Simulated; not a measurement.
Relaxation of C2H6Cl2Si2 (drawn as C[C@@H]1[SiH2][Si]1(Cl)Cl). Method: PBE0/def2-TZVP, restricted as run.

Input:
```yaml
crystal:
  periodic: [false, false, false]
  atoms:
    - { symbol: Si, position_ang: [-0.4339, -1.4643, -0.2238] }
    - { symbol: Cl, position_ang: [2.3158, -0.1672, 1.682] }
    - { symbol: Cl, position_ang: [2.6793, -0.7703, -1.8684] }
    - { symbol: C, position_ang: [-0.2515, 0.3495, -0.5348] }
    - { symbol: Si, position_ang: [1.4846, -0.2197, -0.24] }
    - { symbol: C, position_ang: [-0.8177, 1.234, 0.5709] }
    - { symbol: H, position_ang: [-0.6704, -2.2398, -1.4503] }
    - { symbol: H, position_ang: [-0.9441, -1.7863, 1.1174] }
    - { symbol: H, position_ang: [-0.4644, 0.6704, -1.5757] }
    - { symbol: H, position_ang: [-0.3951, 2.256, 0.4765] }
    - { symbol: H, position_ang: [-1.9206, 1.2956, 0.4622] }
    - { symbol: H, position_ang: [-0.5818, 0.842, 1.584] }
basis:
  gaussian: { orbitals: def2-TZVP }
hamiltonian:
  xc: pbe0
magnetization:
  spin_polarized: false
relax:
  f_tol: 0.004
  max_steps: 150
  escape_saddle: false
```

Output:

```
[...]
the calculation of the forces begins
reference -42958.88976445 eV, -1578.7100802623 hartree; 40, 40 occupied and 206, 206 virtual orbitals, 1696 factors
relax step   6: F+E_penalty+E_count = -42958.88972715 eV  Δ(F+E_penalty+E_count) = -4.284e-3 eV  max|allowed force component| = 8.989e-2 eV/Å  Δτ_max = 0.0535 Å  (32 SCF iters, accepted)
these checks for a lower state are left out or cut short: starts, cluster_reference, orbital_swaps, neighbouring_geometries, increment
integrals: 0.25 GiB planned
1696 factors; their error is unknown
mean field: 2.04 GiB planned
mean field -42958.82247937 eV, -1578.7076075812 hartree, gradient 2.5e-5 eV, S^2 0.000000; 0 other end points of the search recorded, 0 dependent functions left out
the calculation of the forces begins
reference -42958.82251677 eV, -1578.7076089557 hartree; 40, 40 occupied and 206, 206 virtual orbitals, 1696 factors
relax step   7: F+E_penalty+E_count = -42958.82247937 eV  Δ(F+E_penalty+E_count) = +6.725e-2 eV  max|allowed force component| = 8.025e-1 eV/Å  Δτ_max = 0.1473 Å  (30 SCF iters, rejected (line search))
these checks for a lower state are left out or cut short: starts, cluster_reference, orbital_swaps, neighbouring_geometries, increment
integrals: 0.25 GiB planned
1696 factors; their error is unknown
mean field: 2.04 GiB planned
mean field evaluation 64: about -42958.8928 eV, gradient 3.6e-1 eV
mean field -42958.89294563 eV, -1578.7101971683 hartree, gradient 9.4e-6 eV, S^2 0.000000; 0 other end points of the search recorded, 0 dependent functions left out
the calculation of the forces begins
reference -42958.89298303 eV, -1578.7101985429 hartree; 40, 40 occupied and 206, 206 virtual orbitals, 1696 factors
relax step   8: F+E_penalty+E_count = -42958.89294563 eV  Δ(F+E_penalty+E_count) = -3.218e-3 eV  max|allowed force component| = 1.163e-1 eV/Å  Δτ_max = 0.0736 Å  (32 SCF iters, accepted)
these checks for a lower state are left out or cut short: starts, cluster_reference, orbital_swaps, neighbouring_geometries, increment
integrals: 0.25 GiB planned
1696 factors; their error is unknown
mean field: 2.04 GiB planned
mean field -42958.89534574 eV, -1578.7102853707 hartree, gradient 1.3e-5 eV, S^2 0.000000; 0 other end points of the search recorded, 0 dependent functions left out
the calculation of the forces begins
reference -42958.89538327 eV, -1578.7102867502 hartree; 40, 40 occupied and 206, 206 virtual orbitals, 1696 factors
relax step   9: F+E_penalty+E_count = -42958.89534574 eV  Δ(F+E_penalty+E_count) = -2.400e-3 eV  max|allowed force component| = 7.231e-2 eV/Å  Δτ_max = 0.0965 Å  (31 SCF iters, accepted)
these checks for a lower state are left out or cut short: starts, cluster_reference, orbital_swaps, neighbouring_geometries, increment
integrals: 0.25 GiB planned
1696 factors; their error is unknown
mean field: 2.04 GiB planned
mean field -42958.89613560 eV, -1578.7103143976 hartree, gradient 8.4e-6 eV, S^2 0.000000; 0 other end points of the search recorded, 0 dependent functions left out
the calculation of the forces begins
reference -42958.89617313 eV, -1578.7103157770 hartree; 40, 40 occupied and 206, 206 virtual orbitals, 1696 factors
relax step  10: F+E_penalty+E_count = -42958.89613560 eV  Δ(F+E_penalty+E_count) = -7.899e-4 eV  max|allowed force component| = 2.837e-2 eV/Å  Δτ_max = 0.0118 Å  (34 SCF iters, accepted)
these checks for a lower state are left out or cut short: starts, cluster_reference, orbital_swaps, neighbouring_geometries, increment
integrals: 0.25 GiB planned
1696 factors; their error is unknown
mean field: 2.04 GiB planned
mean field -42958.89627008 eV, -1578.7103193398 hartree, gradient 8.4e-6 eV, S^2 0.000000; 0 other end points of the search recorded, 0 dependent functions left out
the calculation of the forces begins
reference -42958.89630761 eV, -1578.7103207189 hartree; 40, 40 occupied and 206, 206 virtual orbitals, 1696 factors
relax step  11: F+E_penalty+E_count = -42958.89627008 eV  Δ(F+E_penalty+E_count) = -1.345e-4 eV  max|allowed force component| = 9.956e-3 eV/Å  Δτ_max = 0.0093 Å  (34 SCF iters, accepted)
these checks for a lower state are left out or cut short: starts, cluster_reference, orbital_swaps, neighbouring_geometries, increment
integrals: 0.25 GiB planned
1696 factors; their error is unknown
mean field: 2.04 GiB planned
mean field evaluation 96: about -42958.8964 eV, gradient 8.4e-6 eV
mean field -42958.89639141 eV, -1578.7103237986 hartree, gradient 8.4e-6 eV, S^2 0.000000; 0 other end points of the search recorded, 0 dependent functions left out
the calculation of the forces begins
reference -42958.89642895 eV, -1578.7103251780 hartree; 40, 40 occupied and 206, 206 virtual orbitals, 1696 factors
relax step  12: F+E_penalty+E_count = -42958.89639141 eV  Δ(F+E_penalty+E_count) = -1.213e-4 eV  max|allowed force component| = 9.168e-3 eV/Å  Δτ_max = 0.0071 Å  (34 SCF iters, accepted)
these checks for a lower state are left out or cut short: starts, cluster_reference, orbital_swaps, neighbouring_geometries, increment
integrals: 0.25 GiB planned
1696 factors; their error is unknown
mean field: 2.04 GiB planned
mean field -42958.89640215 eV, -1578.7103241933 hartree, gradient 8.4e-6 eV, S^2 0.000000; 0 other end points of the search recorded, 0 dependent functions left out
the calculation of the forces begins
reference -42958.89643969 eV, -1578.7103255726 hartree; 40, 40 occupied and 206, 206 virtual orbitals, 1696 factors
relax step  13: F+E_penalty+E_count = -42958.89640215 eV  Δ(F+E_penalty+E_count) = -1.074e-5 eV  max|allowed force component| = 1.435e-2 eV/Å  Δτ_max = 0.0095 Å  (34 SCF iters, accepted)
these checks for a lower state are left out or cut short: starts, cluster_reference, orbital_swaps, neighbouring_geometries, increment
integrals: 0.25 GiB planned
1696 factors; their error is unknown
mean field: 2.04 GiB planned
mean field -42958.89644230 eV, -1578.7103256689 hartree, gradient 8.4e-6 eV, S^2 0.000000; 0 other end points of the search recorded, 0 dependent functions left out
the calculation of the forces begins
reference -42958.89647985 eV, -1578.7103270484 hartree; 40, 40 occupied and 206, 206 virtual orbitals, 1696 factors
relax step  14: F+E_penalty+E_count = -42958.89644230 eV  Δ(F+E_penalty+E_count) = -4.015e-5 eV  max|allowed force component| = 4.315e-3 eV/Å  Δτ_max = 0.0042 Å  (35 SCF iters, accepted)
these checks for a lower state are left out or cut short: starts, cluster_reference, orbital_swaps, neighbouring_geometries, increment
integrals: 0.25 GiB planned
1696 factors; their error is unknown
mean field: 2.04 GiB planned
mean field -42958.89644724 eV, -1578.7103258501 hartree, gradient 8.4e-6 eV, S^2 0.000000; 0 other end points of the search recorded, 0 dependent functions left out
the calculation of the forces begins
reference -42958.89648478 eV, -1578.7103272298 hartree; 40, 40 occupied and 206, 206 virtual orbitals, 1696 factors
relax step  15: F+E_penalty+E_count = -42958.89644724 eV  Δ(F+E_penalty+E_count) = -4.932e-6 eV  max|allowed force component| = 2.754e-3 eV/Å  Δτ_max = 0.0025 Å  (35 SCF iters, accepted)
integrals: 0.25 GiB planned
1696 factors; their error is unknown
mean field: 2.04 GiB planned
mean field evaluation 128: about -42958.7089 eV, gradient 5.1e0 eV
mean field -42958.89644724 eV, -1578.7103258501 hartree, gradient 8.4e-6 eV, S^2 0.000000; 1 other end points of the search recorded, 0 dependent functions left out
the calculation of the forces begins
reference -42958.89648478 eV, -1578.7103272298 hartree; 40, 40 occupied and 206, 206 virtual orbitals, 1696 factors
Total energy: -42958.89648478 eV, -1578.7103272298 hartree
Atom 0 at    -0.451246    -1.610797    -0.242456 Å, force     0.000123    -0.001366    -0.000034 eV/Å
Atom 1 at     2.436028    -0.150957     1.556264 Å, force    -0.000130    -0.000126    -0.000287 eV/Å
Atom 2 at     2.815303    -0.293853    -1.765847 Å, force     0.000700     0.000157    -0.001807 eV/Å
Atom 3 at    -0.190961     0.302223    -0.407307 Å, force     0.000220     0.000295    -0.000854 eV/Å
Atom 4 at     1.487706    -0.494495    -0.223661 Å, force    -0.000641     0.000218     0.002754 eV/Å
Atom 5 at    -0.806925     1.316853     0.535746 Å, force    -0.001231     0.001118    -0.000376 eV/Å
Atom 6 at    -1.053262    -2.316773    -1.399436 Å, force     0.000137     0.000685    -0.000341 eV/Å
Atom 7 at    -1.003674    -2.063251     1.057622 Å, force    -0.000460    -0.000539     0.000513 eV/Å
Atom 8 at    -0.331559     0.561710    -1.463115 Å, force     0.000027     0.000053     0.000312 eV/Å
Atom 9 at    -0.384678     2.312693     0.377103 Å, force    -0.000289    -0.000309    -0.000118 eV/Å
Atom 10 at    -1.889197     1.385776     0.395370 Å, force     0.001205    -0.000181     0.000253 eV/Å
Atom 11 at    -0.627334     1.050770     1.579718 Å, force     0.000340    -0.000005    -0.000014 eV/Å
Dipole moment:    -0.388419     0.041677    -0.051196 e Å
```

Vibrations at the relaxed geometry, end of the output:

```
Atom 4 at     1.487706    -0.494495    -0.223661 Å, force    -0.000760     0.000411     0.002781 eV/Å
Atom 5 at    -0.806925     1.316853     0.535745 Å, force    -0.001191     0.001185    -0.000283 eV/Å
Atom 6 at    -1.053262    -2.316773    -1.399436 Å, force     0.000129     0.000726    -0.000360 eV/Å
Atom 7 at    -1.003674    -2.063251     1.057622 Å, force    -0.000526    -0.000548     0.000491 eV/Å
Atom 8 at    -0.331559     0.561710    -1.463115 Å, force    -0.000021     0.000131     0.000349 eV/Å
Atom 9 at    -0.384678     2.312693     0.377103 Å, force    -0.000379    -0.000249    -0.000130 eV/Å
Atom 10 at    -1.889198     1.385776     0.395370 Å, force     0.001190    -0.000190     0.000223 eV/Å
Atom 11 at    -0.627334     1.050770     1.579718 Å, force     0.000145     0.000192     0.000060 eV/Å
Dipole moment:    -0.388418     0.041667    -0.051199 e Å
Vibrations: 68.37 96.56 155.32 164.09 191.92 227.72 282.56 379.50 421.07 497.70 531.40 583.34 635.29 664.92 711.90 899.24 911.55 952.13 1072.46 1109.74 1264.94 1405.42 1485.56 1491.63 2227.63 2251.80 3040.79 3064.91 3106.84 3120.14 cm⁻¹, zero-point energy 2.046759 eV
```

Outcome: the intended bonds are there; minimum. Another start of this set ends 1.12 kcal/mol lower at this level (C=[SiH]C[SiH](Cl)Cl; C1). Bonds are judged by distance (1.2 times the sum of covalent radii, 1.32 for bridging hydrogen, 1.5 where pieces are held stiffly; atoms across a flat four-ring of two O, N, S or halogen bridges, and doubly bridged s-block atoms, are not joined).
